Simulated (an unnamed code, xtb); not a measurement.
Two isomers of C6H5FOS

Structure X is `Cc1csc(F)cc1=O`, a singlet and structure Y is `CC(=O)c1cc(F)cs1`, a singlet. Both are isolated molecules in the gas phase, relaxed with PBE-D3(BJ)/def2-SVP; each stands in its lowest conformer found.

Question: Estimate which is lower in electronic energy at CCSD(T)/def2-SVP + ΔMP2/def2-TZVPP, and by roughly how much.

Answer: The CCSD(T)/def2-SVP + ΔMP2/def2-TZVPP calculation puts structure Y lower, by 7.2 kcal/mol.

The same difference at several levels:

```tsv
level	geometry	E(Y) − E(X) (kcal/mol)	departure from the last row (kcal/mol)	job, with rough time for the two
GFN2-xTB	GFN2-xTB	−7.4	−0.2	optimisation
HF/STO-3G	GFN2-xTB	−6.8	+0.5	single point, 0.54 s
r2SCAN-D4/def2-SVP	GFN2-xTB	−5.5	+1.7	single point, 4.9 s
PBE-D3(BJ)/def2-SVP	PBE-D3(BJ)/def2-SVP	−5.3	+2.0	optimisation, 25 s
HF/def2-SVP	PBE-D3(BJ)/def2-SVP	−6.2	+1.0	part of the CCSD(T) run
MP2/def2-SVP	PBE-D3(BJ)/def2-SVP	−10.3	−3.1	part of the CCSD(T) run
CCSD(T)/def2-SVP	PBE-D3(BJ)/def2-SVP	−7.4	−0.2	single point
CCSD(T)/def2-SVP + ΔMP2/def2-TZVPP	PBE-D3(BJ)/def2-SVP	−7.2		single point, 2.6 min
```

As drawn, Y has 3 C∷C, 2 C∷S in place of 1 C–C, 2 C=C, 2 C–S (∷ is an aromatic bond). Structure X has a 6-membered ring, Y a 5-membered ring (with an aromatic ring).

The levels shown agree on the order. The largest departure from CCSD(T)/def2-SVP + ΔMP2/def2-TZVPP is that of MP2/def2-SVP, 3.1 kcal/mol. The last row adds to CCSD(T) the change of the MP2 difference between the two basis sets, here +0.2 kcal/mol.

With thermal terms from frequencies at re-optimised GFN2-xTB minima (ideal gas, soft modes damped towards free rotors, one conformer each, 298.15 K, 1 atm): on the last row, ΔE + ΔZPE = −7.3, ΔH = −7.2, ΔG = −7.4 kcal/mol.

The correlated steps freeze 13 core orbitals. Run with the unnamed code, xtb 6.7.1; the last row on 4 threads of Arm Neoverse V1 on a shared host.

Wall times with 14 atoms in the input: unnamed code (10 runs), 0.26 to 61 s each. They ran on 4 threads of Arm Neoverse V1. The times give a sense of scale. The machines were shared, and the unnamed code was a development build.
